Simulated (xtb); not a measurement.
CrFO2, doublet, from a rough starting geometry (GFN-xTB shapes and energies of metal compounds can be far from the true ones) (the multiplicity is a formal guess).

Here is a job for xtb.
```
$ xtb mol.xyz --gfn 2 --uhf 1 --opt vtight --json

# file mol.xyz
4

Cr     0.06516154     0.02717712    -0.03292337
O      1.41119399    -0.31306974    -0.40917031
O     -0.41633037    -0.67970448     1.32670552
F     -1.00266564     0.90757582    -0.92098892
```

Task: What dipole moment does GFN2-xTB run with xtb 6.7.1 give?

Result: 2.81 D

Task: Give the total energy at the end of the optimisation at the level GFN2-xTB.

Result: -14.8989 Eh
